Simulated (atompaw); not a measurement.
# Pseudopotential generation for rhodium: PAW (atompaw), PBE, scalar-relativistic.

atompaw 4.2.0.5 input, output lines left out:

```
Rh 45
GGA-PBE scalarrelativistic loggrid 1500 logderivrange -2 5 176
5 5 4 0 0 0
5 0 1
5 1 0
4 2 8
0 0 0
c
c
c
c
v
c
c
c
v
c
v
2
3.00 2.80 2.25 2.50
y
1.9
n
y
1.15
n
y
0.7
n
custom polynom2 7 10 vanderbiltortho besselshape
3 0.5 troulliermartins
3.00
2.00
3.00
3.00
1.65
1.65
```

All-electron outer shells of the reference configuration (PBE, scalar-relativistic, ld1.x):

```csv
shell,level (eV),outermost node (bohr),outermost maximum (bohr)
4s,-82.49,0.47,0.88
4p,-50.42,0.47,0.94
4d,-5.94,0.46,1.14
5s,-4.30,1.19,2.63
5p,-0.85,1.35,3.93
```

Question: Estimate the cutoffs (Ry, on a coarse ladder) from which the occupation-weighted sum of valence levels, in a spherical-Bessel basis at the reference potential, stays within 10 and 1 mRy of its value at 400 Ry.

Answer: 40 Ry and 230 Ry.

Question: What does a ghost test show?

Answer: Ghost state, extra bound levels that the all-electron valence spectrum of the same l lacks: s at -15.9 eV. A true bound ghost makes a file unfit for plane-wave use.

Question: Is the overlap operator S = 1 + Σ q|β⟩⟨β| positive definite (Bessel basis up to 400 Ry)?

Answer: Yes: its lowest eigenvalue is 0.08 (s channel).

Question: Which valence shell sets the plane-wave cutoff?

Answer: 4d: its level needs 60 Ry to come within 1 mRy, against 6 Ry for 5s.

Time and hardware: the atompaw run behind this took 5.3 s of wall time on one thread (processor not recorded).
